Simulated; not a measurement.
Reactions of `CNBN`.

Calculated with an electronic-structure code (gas phase, PBE0-D4/def2-TZVP geometries, no zero-point term in ΔE). CCSD(T)/CBS adds triple-zeta CCSD(T) − MP2 to the extrapolated MP2 energy (def2 sets, frozen cores). This one scheme is used for every species, atoms too. Open shells (•) are unrestricted, without spin–orbit coupling. Spin–orbit coupling would lower the free atoms: a little for B, C. Bonds to Sc, Se are less sure, by a few kJ/mol each and by 10 to 20 or more in all where they break to atoms, as the def2 sets lack core-valence functions. Scalar relativity is left out up to krypton. Each species was taken in one conformer, which may not be the lowest.

(1) Order these by ΔE at CCSD(T)/CBS, lowest first. (Best estimate.)
A. `CNBN` + CH₃NH₂ → `CNBCN` + NH₃
B. `CNBN` + H₂O → `NBO` + CH₃NH₂
C. `CNBN` → `BN` + `C=N`
D. `CNBN` + `[SiH3][SeH]` → `NB[Se][SiH3]` + CH₃NH₂
E. `CNBN` + `[OH][Sc]([F])[F]` → `C[O][Sc]([F])[F]` + `NBN`
F. `CNBN` + HCl → `CNBCl` + NH₃
G. `CNBN` → B• + C• + 7 H• + 2 N•
H. `CNBN` + `F[SiH](S)S` → `CS[SiH](F)S` + `NBN`

Largest T1 diagnostic: 0.017, for `[OH][Sc]([F])[F]`.

Answers

(1) H (-28.1 kJ/mol), B (-17.4 kJ/mol), F (-7.6 kJ/mol), E (+12.7 kJ/mol), D (+32.8 kJ/mol), A (+91.4 kJ/mol), C (+216.2 kJ/mol), G (+4147.1 kJ/mol).

Wall times of runs on species here (2 to 14 atoms): PBE0-D4/def2-TZVP relaxation (17 runs), 0.65 to 59 s each; PBE0-D4/def2-TZVP vibrational analysis (15 runs), 0.8 s to 2.7 min each. They ran on 2 to 4 threads of various AMD EPYC and Arm Neoverse processors (where recorded). Some hosts were shared, so the times are rough. The program was a development build.
